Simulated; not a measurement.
`BC[SiH2]Cl` + `C[SiH](S)Cl` → `C[SiH](Cl)S[SiH2]Cl` + `BC`  (ligand exchange at the Si–C bond)

Program: an electronic-structure code. Geometries: PBE0-D4/def2-TZVP. ΔE: electronic, gas phase. CBS: MP2 limit from def2 TZ/QZ plus the TZ coupled-cluster correction, frozen cores. This one scheme is used for every species. DFT in def2-TZVPP. B3LYP here is the variant with VWN-RPA as its local correlation; programs differ in this. One conformer a species, not always the lowest.

```json
{"level": "PBE-D4", "ΔE (eV)": "-0.54"}
{"level": "B3LYP-D4", "ΔE (eV)": "-0.56"}
{"level": "ωB97M-V", "ΔE (eV)": "-0.52"}
{"level": "B2PLYP", "ΔE (eV)": "-0.49"}
{"level": "r2SCAN", "ΔE (eV)": "-0.52"}
{"level": "HF/def2-QZVPP", "ΔE (eV)": "-0.47"}
{"level": "SCS-MP2/def2-QZVPP", "ΔE (eV)": "-0.54"}
{"level": "HF/CBS(def2)", "ΔE (eV)": "-0.47"}
```

What does CCSD(T)/CBS give? (An estimate is asked.)

The program gave: -0.53 eV. The listed levels differ from it by -0.01, -0.03, 0.01, 0.04, 0.01, 0.06, -0.01, 0.06 eV.

Largest T1 diagnostic among the species: 0.010.

The D4 term adds −0.11 eV with B3LYP and −0.06 eV with PBE0; it sums over pairs of atoms, weighted by their polarisabilities, and B3LYP, whose exchange is more repulsive, gets the larger term.

CCSD(T)/CBS has its own doubt, a few kJ/mol and more with outer-core shells, so smaller differences from it don't rank the levels.

Wall-clock times of runs on species here (7 to 12 atoms): PBE-D4/def2-TZVPP single point (4 runs), 1.5 to 3.8 s each on 2 threads, plus one NVIDIA H100 GPU for one of the runs; PBE0-D4/def2-TZVP vibrational analysis (3 runs), 38 s to 2.9 min each on 2 threads. They ran on AMD EPYC 7R13 or Arm Neoverse V1 (where recorded). Some hosts and some GPUs were shared, and the program was a development build.
